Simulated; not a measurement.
Values are calculated unless marked as measured or tabulated.
Exchange energies: the exact (Fock) value of the Kohn-Sham orbitals and density-functional approximations, in hartree. Species: Be+ [He] 2s1; Ra [Rn] 7s2; Eu+ [Xe] 4f7 6s1; Eu+ [Xe] 4f7 6s1; Mg [Ne] 3s2. Level of theory: non-relativistic Kohn-Sham, exchange-only B88, spin-polarised, spherical densities, point nucleus (a radial shooting solver on a logarithmic mesh with Libxc functionals). Every spin shell is full or empty, so the densities are truly spherical. Functionals are evaluated on that one density, not self-consistently.

\begin{tabular}{lrrrrr}
functional & Be+ & Ra & Eu+ & Eu+ & Mg \\ \hline
exact & -2.49675 & -401.264 & -230.167 & -230.167 & -15.9426 \\
LDA & -2.1619 & -386.47 & -220.50 & -220.50 & -14.586 \\
B88 & -2.4913 & -401.35 & -230.61 & -230.61 & -15.972 \\
PBE & -2.4668 & -399.76 & -229.62 & -229.62 & -15.886 \\
PBEsol & -2.3579 & -394.16 & -225.81 & -225.81 & -15.374 \\
PW91 & -2.4748 & -401.29 & -230.56 & -230.56 & -15.952 \\
PW86 & -2.5109 & -399.43 & -229.84 & -229.84 & -16.078 \\
OPTX & -2.4955 & -409.10 & -234.05 & -234.05 & -15.957 \\
B86b & -2.4896 & -401.09 & -230.50 & -230.50 & -15.993 \\
APBE & -2.5063 & -402.03 & -231.15 & -231.15 & -16.083 \\
TPSS & -2.5069 & -399.31 & -229.65 & -229.65 & -16.018 \\
revTPSS & -2.5039 & -397.52 & -228.36 & -228.36 & -15.919 \\
MS2 & -2.5097 & -398.43 & -229.01 & -229.01 & -16.002 \\
Tao-Mo & -2.5107 & -397.78 & -228.58 & -228.58 & -15.975 \\
TASK & -2.4680 & -394.05 & -225.61 & -225.61 & -15.479 \\
\end{tabular}

Timing: 5 timed runs behind this took 0.06 to 0.27 s of wall time each (median 0.24 s), on one thread (processor not recorded).
